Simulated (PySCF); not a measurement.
Choosing a molecule for a target property.

Each SMILES stands for a single optimised conformer of the isolated species, non-relativistic unless stated. Electronic properties by PySCF.

Dipoles, sizes and rotational constants follow the conformer. The torsions of the flexible species, by atom-mapped SMILES:
- `[CH2:1]=[C:2]([CH:3]=[O:4])[SiH:5]([SiH3:6])[SiH3:7]`: C1–C2–C3–O4 180°, C1–C2–Si5–Si6 115°
- `[CH3:1]/[N:2]=[CH:3]/[C:4]([F:5])([F:6])[F:7]`: N2–C3–C4–F5 -137°
- `[NH2:1][C:2](=[O:3])[Si@H:4]1[CH2:5][CH2:6][O:7]1`: N1–C2–Si4–C5 -73°, H–N1–C2–O3 4°, H–N1–C2–O3 172°
- `[H]/[N:8]=[CH:7]/[C@H:6]1[C@H:3]([N:2]=[CH2:1])[CH2:4][CH2:5]1`: C1–N2–C3–C4 -129°, C5–C6–C7–N8 -4°
- `[CH3:1]/[CH:2]=[C:3](/[CH3:4])[C:5](=[O:6])[F:7]`: C2–C3–C5–O6 -2°
- `[Cl:1][CH2:2][CH:3]1[CH:4]=[CH:5][O:6][CH:7]=[CH:8]1`: Cl1–C2–C3–C4 -62°
- `[CH3:1][CH2:2][CH2:3][n:4]1[cH:5][cH:6][n:7][cH:8]1`: C1–C2–C3–N4 -66°, C2–C3–N4–C5 -79°
- `[CH3:1][P:2]([CH3:3])(=[O:4])[CH:5]1[CH2:6][CH2:7]1`: C1–P2–C5–C6 -91°
- `[CH3:1][CH2:2][n:3]1[cH:4][c:5]([CH3:6])[cH:7][n:8]1`: C1–C2–N3–C4 -80°
- `[H]/[N:2]=[CH:3]\[C@@:4]12[CH2:5][C@@H:6]1[C@@H:7]2[CH2:8][NH2:9]`: N2–C3–C4–C5 16°, C6–C7–C8–N9 80°, H–N9–C8–C7 -61°, H–N9–C8–C7 58°

The conformers of `C[C@@H]1CC[P@H](=O)C1` aren't listed.

Task: Wanted: static isotropic polarisability between 70 au and 80 au (PBE0/def2-SVPD) and HOMO energy above -7.4 eV (PBE0/def2-SVPD), at GFN2-xTB geometries. Which candidate meets both?
A. `NC(=O)[Si@H]1CCO1`
B. `[C@@H]1(/C=N/[H])CC[C@H]1N=C`
C. `C/C=C(/C)C(=O)F`
D. `C[C@@H]1CC[P@H](=O)C1`
E. `C/N=C/C(F)(F)F`
F. `C=C(C=O)[SiH]([SiH3])[SiH3]`

Result: A. Computed values:
```
                     species  static isotropic polarisability  HOMO energy
              C/N=C/C(F)(F)F                          49.1 au     -8.12 eV
             C/C=C(/C)C(=O)F                          64.8 au     -7.88 eV
           NC(=O)[Si@H]1CCO1                          73.6 au     -7.13 eV
       C[C@@H]1CC[P@H](=O)C1                          82.2 au     -7.53 eV
[C@@H]1(/C=N/[H])CC[C@H]1N=C                          85.8 au     -7.34 eV
 C=C(C=O)[SiH]([SiH3])[SiH3]                         128.7 au     -7.78 eV
```

Task: Wanted: HOMO–LUMO gap above 7.1 eV (PBE0/def2-SVPD) and electronic spatial extent ⟨r²⟩ about the centre of nuclear charge above 980 bohr² (PBE0/def2-SVPD), at GFN2-xTB geometries. Which candidate meets both?
A. `CP(C)(=O)C1CC1`
B. `n1cn(cc1)CCC`
C. `ClCC1C=COC=C1`
D. `NC(=O)[Si@H]1CCO1`
E. `C=C(C=O)[SiH]([SiH3])[SiH3]`
F. `C/N=C/C(F)(F)F`
G. `CCn1cc(C)cn1`

Result: G. Computed values:
```csv
species,HOMO–LUMO gap,electronic spatial extent ⟨r²⟩ about the centre of nuclear charge
C=C(C=O)[SiH]([SiH3])[SiH3],5.54 eV,1528 bohr²
NC(=O)[Si@H]1CCO1,6.16 eV,958 bohr²
ClCC1C=COC=C1,6.34 eV,1041 bohr²
C/N=C/C(F)(F)F,6.85 eV,807 bohr²
n1cn(cc1)CCC,6.98 eV,1010 bohr²
CCn1cc(C)cn1,7.17 eV,1100 bohr²
CP(C)(=O)C1CC1,8.06 eV,943 bohr²
```

Task: Wanted: dipole moment between 2.3 D and 3.2 D (PBE0/def2-SVPD) and lowest singlet excitation below 4.9 eV (TDDFT PBE0/def2-SVPD), at GFN2-xTB geometries. Which candidate meets both?
A. `C=C(C=O)[SiH]([SiH3])[SiH3]`
B. `CCCN1C=CN=C1`
C. `C/N=C/C(F)(F)F`
D. `[H]/N=C\[C@@]12C[C@@H]1[C@@H]2CN`
E. `ClCC1C=COC=C1`

Result: A. Computed values:
| species | dipole moment | lowest singlet excitation |
| --- | --- | --- |
| ClCC1C=COC=C1 | 2.21 D | 5.18 eV |
| [H]/N=C\[C@@]12C[C@@H]1[C@@H]2CN | 2.38 D | 5.03 eV |
| C=C(C=O)[SiH]([SiH3])[SiH3] | 3.01 D | 3.64 eV |
| C/N=C/C(F)(F)F | 3.35 D | 4.78 eV |
| CCCN1C=CN=C1 | 4.21 D | 6.12 eV |

Time and hardware: 11 timed runs behind this (TDDFT PBE0/def2-SVPD; inputs of 11 to 18 atoms) took 25 s to 2.2 min of wall time each (median 63 s), on one thread of various AMD EPYC, Arm Neoverse and Intel Xeon processors (where recorded). Some hosts were shared with other jobs.
